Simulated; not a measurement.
Results at the PBE0-D4/def2-TZVP geometry: HOMO–LUMO gap (ωB97M-V/def2-TZVPP) 10.27 eV; size of the dipole moment (PBE/def2-TZVPP) 0.61 D; HOMO energy (PBE0/def2-TZVPP) -6.21 eV.

Each molecule was computed in one conformer, which needn't be the lowest.

(1) Which molecule gave them?
A. `NN`
B. `CN(C)[NH][Ga]([CH3])[CH3]`
C. `C[Si](C)(C)NN`
D. `NN[SiH3]`

## Answers

(1) B. The others give `C[Si](C)(C)NN`: 11.05, 0.87, -6.58; `NN`: 11.98, 1.89, -7.13; `NN[SiH3]`: 11.33, 0.36, -7.02.

Wall-clock times of runs on species here: PBE0-D4/def2-TZVP relaxation (4 runs), 4.5 to 57 s each. They ran on 2 to 8 threads of Arm Neoverse V2 (where recorded), plus one NVIDIA H100 GPU for one of the runs. Some shared hosts and GPUs; development build.
